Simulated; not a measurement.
Yb XXII, 49 electrons, occupied as [Kr] 4d10 4f2 5d1 (not the ground configuration). Method: Dirac Kohn-Sham, exchange-only B88, spin-unpolarised, spherical densities, point nucleus; open shells are shared between the two j in proportion to 2j + 1; computed with a radial shooting solver on a logarithmic mesh with Libxc functionals.

Unscreened Slater integrals over Kohn-Sham orbitals (cm^-1). Large and small components are both included. Empty in this configuration: 5s1/2.

integral,value
"F0(5d5/2,5d5/2)",192030
"F2(5d5/2,5d5/2)",101370
"F4(5d5/2,5d5/2)",70391
"F0(5d5/2,5d3/2)",193010
"F2(5d5/2,5d3/2)",101860
"G2(5d5/2,5d3/2)",101720
"G4(5d5/2,5d3/2)",70640
"F0(5d5/2,4f7/2)",236650
"F2(5d5/2,4f7/2)",76612
"F4(5d5/2,4f7/2)",40010
"G1(5d5/2,4f7/2)",22708
"G3(5d5/2,4f7/2)",24573
"G5(5d5/2,4f7/2)",20869
"F0(5d5/2,4f5/2)",236950
"F2(5d5/2,4f5/2)",76282
"F4(5d5/2,4f5/2)",39767
"G1(5d5/2,4f5/2)",22554
"G3(5d5/2,4f5/2)",24385
"G5(5d5/2,4f5/2)",20704
"F0(5d5/2,5s1/2)",203790
"G2(5d5/2,5s1/2)",99205
"F0(5d3/2,5d3/2)",194020
"F2(5d3/2,5d3/2)",102400
"F0(5d3/2,4f7/2)",238590
"F2(5d3/2,4f7/2)",77858
"G3(5d3/2,4f7/2)",25078
"G5(5d3/2,4f7/2)",21267
"F0(5d3/2,4f5/2)",238900
"F2(5d3/2,4f5/2)",77521
"G1(5d3/2,4f5/2)",23180
"G3(5d3/2,4f5/2)",24996
"F0(5d3/2,5s1/2)",205060
"G2(5d3/2,5s1/2)",101380
"F0(4f7/2,4f7/2)",392650
"F2(4f7/2,4f7/2)",204780
"F4(4f7/2,4f7/2)",132810
"F6(4f7/2,4f7/2)",96895
"F0(4f7/2,4f5/2)",393920
"F2(4f7/2,4f5/2)",205270
"F4(4f7/2,4f5/2)",133090
"G2(4f7/2,4f5/2)",204380
"G4(4f7/2,4f5/2)",132540
"G6(4f7/2,4f5/2)",96695
"F0(4f7/2,5s1/2)",261830
"G3(4f7/2,5s1/2)",31576
"F0(4f5/2,4f5/2)",395210
"F2(4f5/2,4f5/2)",205780
"F4(4f5/2,4f5/2)",133380
"F0(4f5/2,5s1/2)",262190
"G3(4f5/2,5s1/2)",31253
"F0(5s1/2,5s1/2)",219440

The run behind this needed 0.18 s of wall time on one thread (processor not recorded).
